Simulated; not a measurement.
Reactions of CH₅ClO₂Si₂, SMILES `O=C[SiH](Cl)O[SiH3]`.

Computed with an electronic-structure code on PBE0-D4/def2-TZVP structures; ΔE is electronic, products minus reactants. CBS: MP2 limit from def2 TZ/QZ plus the TZ coupled-cluster correction, frozen cores. This one scheme is used for every species. DFT in def2-TZVPP. For Ge outer-core shells are correlated without core-valence functions, which leaves a few kJ/mol of doubt a bond. Scalar relativity is left out up to krypton. Each species was taken in one conformer, which may not be the lowest.

```tsv
reaction	PBE-D4 (kJ/mol)	HF/CBS(def2) (kJ/mol)	ωB97X-V (kJ/mol)	CCSD/CBS(def2) (kJ/mol)	CCSD(T)/CBS(def2) (kJ/mol)
`O=C[SiH](Cl)O[SiH3]` → `[SiH3]O[Si]1(Cl)CO1`	-32	-10	-33	-34	-35
`O=C[SiH](Cl)O[SiH3]` + `COCS` → `CO[SiH](Cl)O[SiH3]` + `O=CCS`	-171	-199	-182	-190	-187
`O=C[SiH](Cl)O[SiH3]` + `O[SiH2]N[SiH3]` → `[SiH3]N[SiH2]O[SiH3]` + `O=C[SiH](O)Cl`	-4	-1	-2	-2	-2
`O=C[SiH](Cl)O[SiH3]` + `CC[CH2][ZnH]` → `CC[SiH](Cl)O[SiH3]` + `O=C[CH2][ZnH]`	-88	-95	-88	-85	-85
`O=C[SiH](Cl)O[SiH3]` + `[BH2][GeH2][Cl]` → `[SiH3]O[SiH](Cl)Cl` + `[BH2][GeH2][CH]=O`	-33	-10	-19	-23	-25
`O=C[SiH](Cl)O[SiH3]` + CH₃OH → `CO[SiH](Cl)O[SiH3]` + `C=O`	-116	-152	-131	-135	-132
`O=C[SiH](Cl)O[SiH3]` + `[NH2][AlH][NH2]` → `O=C[SiH2]Cl` + `[NH2][Al]([NH2])[O][SiH3]`	-29	-37	-29	-33	-31
`O=C[SiH](Cl)O[SiH3]` + BH₃ → `B[SiH](Cl)O[SiH3]` + `C=O`	0	5	7	5	7
`O=C[SiH](Cl)O[SiH3]` → `Cl[SiH]1CO[SiH2]O1`	-164	-155	-174	-175	-174
`O=C[SiH](Cl)O[SiH3]` + HCl → `[SiH3]O[SiH](Cl)Cl` + `C=O`	-111	-131	-117	-120	-118
```

Largest T1 diagnostic: 0.016, for `O=C[CH2][ZnH]`.

Wall-clock times of runs on species here (2 to 15 atoms): PBE-D4/def2-TZVPP single point (23 runs), 0.25 to 11 s each on 2 to 4 threads, plus one NVIDIA H100 GPU for 3 of the runs; PBE0-D4/def2-TZVP vibrational analysis (15 runs), 1.5 s to 5.3 min each on 2 to 4 threads, plus one NVIDIA H100 GPU for one of the runs. They ran on various AMD EPYC, Arm Neoverse and Intel Xeon processors (where recorded). Some hosts and some GPUs were shared, and the program was a development build.
